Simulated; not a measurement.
The numbers below are computed, except where a source is named.
All-electron atom: Br in [Ar] 3d10 4s2 4p5. Code: a radial shooting solver on a logarithmic mesh with Libxc functionals. Model: scalar-relativistic Kohn-Sham, XLYP, spin-polarised, spherical densities, finite nucleus; open shells are filled with parallel spins first; Fermi nuclear charge, rms radius 4.1629 fm.

Normalised radial functions P(r) = r R(r), r in bohr:

r	3p down
0.00488	0.0121
0.006354	0.0196
0.00834	0.0320
0.01095	0.0518
0.01437	0.0829
0.01886	0.1303
0.02476	0.2002
0.03249	0.2979
0.04265	0.4247
0.05598	0.5713
0.07348	0.7084
0.09646	0.7797
0.1256	0.7100
0.1649	0.4217
0.2164	-0.0974
0.284	-0.7354
0.3728	-1.2611
0.4894	-1.4443
0.6423	-1.2320
0.8431	-0.7946
1.107	-0.3786
1.453	-0.1267
1.891	-0.0290
2.483	-0.0037
3.259	-0.0002
4.277	0.0000
5.614	0.0000
7.369	0.0000

3p down: eigenvalue -173.25 eV, 1 radial node at r = 0.207 bohr, <r> = 0.564 bohr, 90 % of the charge inside 0.862 bohr.

Run time: the calculation behind this needed 0.27 s of wall time on one thread (processor not recorded).
